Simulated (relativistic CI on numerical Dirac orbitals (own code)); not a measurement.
**Db XXXV: q coefficients and field-shift factors**

Computed by Dirac-Coulomb-Breit CI, KLI orbitals optimised for each configuration, derivatives by finite differences, unscaled Slater integrals, QED left out (own radial code, finite nucleus).

CI space (outside the closed core [Kr] 4d10 4f14): 5s²5p⁶5d³, 5s²5p⁶5d²5f, 5s²5p⁵5d⁴, 5s²5p⁶5d5f², 5s²5p⁶5d²6s, 5s5p⁶5d⁴, 5s²5p⁶5d5f6s, 5s²5p⁶5d²6p. Levels of other configurations are missing.

With x = (α/α₀)² − 1 an excitation energy changes as ω = ω₀ + qx; K = 2q/ω₀ is the relative enhancement. Terms are leading LS components, so labels can repeat. The field-shift factor is F = δν/δ⟨r²⟩ for the transition from the lowest level.

Lowest level 5s²5p⁶5d³ ⁴F3/2.

```tsv
Level	ω₀ (cm⁻¹)	q (cm⁻¹)	K	F (GHz/fm²)
5s²5p⁶5d³ ⁴F5/2	193824	218300	2.25	49.7
5s²5p⁶5d³ ⁴P3/2	206731	216200	2.09	49.3
5s²5p⁶5d³ ⁴P1/2	219946	217200	1.98	49.3
5s²5p⁶5d³ ²G7/2	221147	220100	1.99	50.8
5s²5p⁶5d³ ²H9/2	222353	216900	1.95	52
5s²5p⁶5d³ ²D5/2	276585	224400	1.62	52.5
5s²5p⁶5d³ ⁴F7/2	409588	434800	2.12	101
5s²5p⁶5d³ ⁴F9/2	423523	437100	2.06	103
5s²5p⁶5d³ ⁴P3/2	430396	436400	2.03	98.9
5s²5p⁶5d³ ²P1/2	437885	436300	1.99	103
5s²5p⁶5d³ ⁴P5/2	440255	433300	1.97	96
5s²5p⁶5d³ ²H11/2	448669	435700	1.94	105
5s²5p⁶5d³ ²D5/2	463946	440000	1.9	99.4
5s²5p⁶5d³ ²F7/2	465982	435000	1.87	101
5s²5p⁶5d³ ²D3/2	511114	439500	1.72	107
5s²5p⁶5d³ ²G9/2	637714	655200	2.05	153
5s²5p⁶5d³ ²P3/2	666330	653400	1.96	152
5s²5p⁶5d³ ²D5/2	690611	651600	1.89	155
5s²5p⁵5d⁴ ⁴P°3/2	1149413	79530	0.138	129
5s²5p⁵5d⁴ ⁶D°5/2	1320880	297900	0.451	178
5s²5p⁵5d⁴ ⁴P°1/2	1344496	298300	0.444	173
5s²5p⁵5d⁴ ⁴D°7/2	1347311	300300	0.446	180
5s²5p⁵5d⁴ ²D°3/2	1349735	293400	0.435	178
```

At this charge energies of transitions that change n are usually good to better than 1 %, and those within a shell (Δn = 0) to a few per cent. Terms inside the open d or f shell come out 10 to 20 % too wide with unscaled integrals.
